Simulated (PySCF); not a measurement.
Isomers of C6H12N2.

All values: PBE0/pcSseg-1 (PySCF) at GFN2-xTB geometries, gas phase, one conformer each.

(1) Rank by the highest Hirshfeld charge on any atom, highest value first.
A. `[CH3:1][CH2:2][NH:3][CH2:4][CH2:5][CH2:6][C:7]#[N:8]` with C1–C2–N3–C4 177°, C2–N3–C4–C5 174°, N3–C4–C5–C6 -62°, C4–C5–C6–C7 -70°
B. `[CH2:1]=[CH:2][CH2:3][N:4]([CH2:5][CH3:6])[N:7]=[CH2:8]` with C1–C2–C3–N4 118°, C2–C3–N4–C5 -71°, C3–N4–C5–C6 -93°, C3–N4–N7–C8 178°
C. `[CH2:1]1[CH2:2][NH:3][N:4]([CH:5]2[CH2:6][CH2:7]2)[CH2:8]1` with N3–N4–C5–C6 154°, C8–C1–C2–N3 -20°, C1–C2–N3–N4 39°, C2–N3–N4–C5 -176°, N4–C5–C6–C7 -114°
D. `[CH3:1][C:2]([CH3:3])([CH2:4][NH2:5])[CH2:6][C:7]#[N:8]` with C1–C2–C4–N5 178°, C2–C4–N5–H 78° and -164°, C1–C2–C6–C7 -54°

(2) Rank by HOMO energy, highest first.
A. `[CH3:1][CH2:2][N:3]1[CH2:4][CH2:5][C:6]([CH3:7])=[N:8]1` with C1–C2–N3–C4 69°
B. `[CH2:1]=[CH:2][N:3]([CH3:4])[NH:5][CH:6]1[CH2:7][CH2:8]1` with C1–C2–N3–C4 165°, C2–N3–N5–C6 69°, N3–N5–C6–C7 165°
C. `[CH2:1]=[N:2]/[N:3]=[CH:4]/[C:5]([CH3:6])([CH3:7])[CH3:8]` with C1–N2–N3–C4 99°
D. `[CH3:1][C:2]([CH3:3])([CH2:4][NH2:5])[CH2:6][C:7]#[N:8]` with C1–C2–C4–N5 178°, C2–C4–N5–H 78° and -164°, C1–C2–C6–C7 -54°
E. `[CH2:1]=[CH:2][CH2:3][N:4]([CH2:5][CH3:6])[N:7]=[CH2:8]` with C1–C2–C3–N4 118°, C2–C3–N4–C5 -71°, C3–N4–C5–C6 -93°, C3–N4–N7–C8 178°
F. `[CH2:1]=[CH:2][CH2:3][N:4]([NH2:5])[CH:6]1[CH2:7][CH2:8]1` with C1–C2–C3–N4 137°, C2–C3–N4–N5 65°, C3–N4–N5–H 78° and -163°, C3–N4–C6–C7 152°

(3) Rank by the lowest Hirshfeld charge on any atom, lowest value first.
A. `[NH2:1][N:2]=[C:3]1[CH2:4][CH2:5][CH2:6][CH2:7][CH2:8]1` with H–N1–N2–C3 24° and 156°, N2–C3–C4–C5 -123°, C3–C4–C5–C6 -56°, C4–C5–C6–C7 58°, C5–C6–C7–C8 -58°
B. `[CH3:1][C:2]([CH3:3])([CH2:4][NH2:5])[CH2:6][C:7]#[N:8]` with C1–C2–C4–N5 178°, C2–C4–N5–H 78° and -164°, C1–C2–C6–C7 -54°
C. `[CH2:1]=[CH:2]/[CH:3]=[N:4]\[NH:5][CH:6]([CH3:7])[CH3:8]` with C1–C2–C3–N4 179°, C3–N4–N5–C6 166°, N4–N5–C6–C7 52°

## Answers

(1) D (+0.116 e), A (+0.104 e), C (+0.089 e), B (+0.049 e).

(2) A (-5.40 eV), B (-5.57 eV), E (-5.87 eV), F (-6.46 eV), C (-6.86 eV), D (-7.22 eV).

(3) B (-0.239 e), A (-0.172 e), C (-0.129 e).

All values together:

```tsv
SMILES	μ (D)	HOMO (eV)	LUMO (eV)	lowest IAO charge (e)	highest IAO charge (e)	lowest Hirshfeld charge (e)	highest Hirshfeld charge (e)
CNN=C1CCCC1	1.80	-5.80	0.60	-0.309 (C)	+0.225 (H)	-0.119 (N)	+0.107 (H)
C=N/N=C/C(C)(C)C	1.60	-6.86	-0.19	-0.415 (C)	+0.162 (H)	-0.125 (C)	+0.053 (H)
NN=C1CCCCC1	1.93	-6.16	0.64	-0.427 (N)	+0.277 (H)	-0.172 (N)	+0.124 (H)
C=C/C=N\NC(C)C	1.88	-5.86	-0.84	-0.426 (C)	+0.227 (H)	-0.129 (C)	+0.112 (H)
C=CCN(CC)N=C	1.92	-5.87	0.10	-0.428 (C)	+0.173 (H)	-0.124 (C)	+0.049 (H)
CCNCCCC#N	4.65	-6.78	0.82	-0.421 (C/N)	+0.229 (H)	-0.241 (N)	+0.104 (H)
C=CCN(N)C1CC1	2.01	-6.46	0.65	-0.478 (N)	+0.257 (H)	-0.177 (N)	+0.111 (H)
C=CCNNC1CC1	1.65	-6.49	0.64	-0.331 (C)	+0.249 (H)	-0.119 (N)	+0.108 (H)
CCN1CCC(C)=N1	1.97	-5.40	0.68	-0.440 (C)	+0.164 (H)	-0.129 (C)	+0.049 (C/H)
CC(C)(CN)CC#N	4.72	-7.22	0.86	-0.581 (N)	+0.253 (H)	-0.239 (N)	+0.116 (H)
C=CN(C)NC1CC1	0.88	-5.57	1.01	-0.440 (C)	+0.255 (H)	-0.173 (C)	+0.111 (H)
C1CNN(C2CC2)C1	1.79	-5.67	1.28	-0.333 (C)	+0.208 (H)	-0.133 (N)	+0.089 (H)
```

Conformers: `[CH3:1][NH:2][N:3]=[C:4]1[CH2:5][CH2:6][CH2:7][CH2:8]1` with C1–N2–N3–C4 158°, N3–C4–C5–C6 -171°, C4–C5–C6–C7 -30°, C5–C6–C7–C8 39°, C6–C7–C8–C4 -33°; `[CH2:1]=[N:2]/[N:3]=[CH:4]/[C:5]([CH3:6])([CH3:7])[CH3:8]` with C1–N2–N3–C4 99°; `[NH2:1][N:2]=[C:3]1[CH2:4][CH2:5][CH2:6][CH2:7][CH2:8]1` with H–N1–N2–C3 24° and 156°, N2–C3–C4–C5 -123°, C3–C4–C5–C6 -56°, C4–C5–C6–C7 58°, C5–C6–C7–C8 -58°; `[CH2:1]=[CH:2]/[CH:3]=[N:4]\[NH:5][CH:6]([CH3:7])[CH3:8]` with C1–C2–C3–N4 179°, C3–N4–N5–C6 166°, N4–N5–C6–C7 52°; `[CH2:1]=[CH:2][CH2:3][N:4]([CH2:5][CH3:6])[N:7]=[CH2:8]` with C1–C2–C3–N4 118°, C2–C3–N4–C5 -71°, C3–N4–C5–C6 -93°, C3–N4–N7–C8 178°; `[CH3:1][CH2:2][NH:3][CH2:4][CH2:5][CH2:6][C:7]#[N:8]` with C1–C2–N3–C4 177°, C2–N3–C4–C5 174°, N3–C4–C5–C6 -62°, C4–C5–C6–C7 -70°; `[CH2:1]=[CH:2][CH2:3][N:4]([NH2:5])[CH:6]1[CH2:7][CH2:8]1` with C1–C2–C3–N4 137°, C2–C3–N4–N5 65°, C3–N4–N5–H 78° and -163°, C3–N4–C6–C7 152°; `[CH2:1]=[CH:2][CH2:3][NH:4][NH:5][CH:6]1[CH2:7][CH2:8]1` with C1–C2–C3–N4 7°, C2–C3–N4–N5 -171°, C3–N4–N5–C6 -87°, N4–N5–C6–C7 -146°; `[CH3:1][CH2:2][N:3]1[CH2:4][CH2:5][C:6]([CH3:7])=[N:8]1` with C1–C2–N3–C4 69°; `[CH3:1][C:2]([CH3:3])([CH2:4][NH2:5])[CH2:6][C:7]#[N:8]` with C1–C2–C4–N5 178°, C2–C4–N5–H 78° and -164°, C1–C2–C6–C7 -54°; `[CH2:1]=[CH:2][N:3]([CH3:4])[NH:5][CH:6]1[CH2:7][CH2:8]1` with C1–C2–N3–C4 165°, C2–N3–N5–C6 69°, N3–N5–C6–C7 165°; `[CH2:1]1[CH2:2][NH:3][N:4]([CH:5]2[CH2:6][CH2:7]2)[CH2:8]1` with N3–N4–C5–C6 154°, C8–C1–C2–N3 -20°, C1–C2–N3–N4 39°, C2–N3–N4–C5 -176°, N4–C5–C6–C7 -114°.

Cost: 12 timed runs behind this (PBE0/pcSseg-1 NMR shielding; inputs of 20 atoms) took 25 to 94 s of wall time each (median 43 s), on one thread of various Arm Neoverse processors (where recorded). Some hosts were shared, so the times are rough.
